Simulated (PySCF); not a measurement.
Intended: C$_{7}$H$_{7}$, charge +1, singlet, at a GFN2-xTB geometry (a state made from the parent by changing its charge), CCSD/STO-3G run with PySCF.

The PySCF input:
```python
from pyscf import gto, scf, cc

mol = gto.Mole()
mol.atom = '''
    C     2.29343534    0.49391118    0.32169268
    C     0.85748871    0.18805975    0.11299353
    C     0.49672912   -1.18720891   -0.05724573
    C    -0.80305290   -1.29931904   -0.21768404
    C    -1.89355458   -0.55593682   -0.27553294
    C    -1.48188375    0.78916309   -0.09897274
    C    -0.16015798    1.13244530    0.08566963
    H     2.61964282    0.14454779    1.30191924
    H     2.91753649    0.00670887   -0.42537173
    H     2.45931238    1.56716492    0.26787323
    H     1.24722224   -1.95776900   -0.03884145
    H    -2.92027566   -0.83484168   -0.42398510
    H    -2.26787000    1.53107843   -0.12032076
    H     0.09040782    2.17642333    0.21320428
'''
mol.basis = 'sto-3g'
mol.charge = 1
mol.verbose = 5
mol.spin = 1
mol.build()

mf = scf.RHF(mol)
mf.kernel()

mycc = cc.CCSD(mf)
mycc.kernel()
print('E(CCSD) = %.10f' % mycc.e_tot)
mf.analyze()
```

What the program printed (banner, timings and long lists left out):

```
Traceback (most recent call last):
  File "input.py", line 24, in <module>
  File "site-packages/pyscf/gto/mole.py", line 2604, in build
  File "site-packages/pyscf/gto/mole.py", line 2392, in nelec
RuntimeError: Electron number 48 and spin 1 are not consistent
Note mol.spin = 2S = Nalpha - Nbeta, not 2S+1
```

Q: Find the mistake and give the fix.

A: spin was given the multiplicity 2S+1, but PySCF reads 2S. The program stops before any SCF cycle: `RuntimeError: Electron number 48 and spin 1 are not consistent`. Mend: spin=0.
```diff
 mol.charge = 1
-mol.spin = 1
 mol.build()
```
The mended run converges to -266.05483 Eh.
